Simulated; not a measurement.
The numbers below are computed, except where a source is named.
Task: Coulomb parameter of the 4f shell of the ytterbium ion Yb3+ in the model configuration [Xe] 4f12 6p1, as a second difference U = [E(n + 0.5) + E(n - 0.5) - 2 E(n)] / (0.5)^2 with all orbitals relaxed. "Bare": the charge of the atom changes with n. "Screened": the 6p shell takes up the change at fixed total charge, which measures U(4f,4f) + U(6p,6p) - 2 U(4f,6p). Level of theory: scalar-relativistic Kohn-Sham, PBE, spin-unpolarised, spherical densities, finite nucleus; Fermi nuclear charge, rms radius 5.3108 fm (a radial shooting solver on a logarithmic mesh with Libxc functionals). Estimate both.

Result: U(bare) = 21.315 eV, U(screened by 6p) = 10.352 eV, against the Slater integral F0(4f,4f) = 36.157 eV with frozen orbitals.

Time and hardware: 5 timed runs behind this took 0.11 to 0.14 s of wall time each (median 0.12 s), on one thread (processor not recorded).
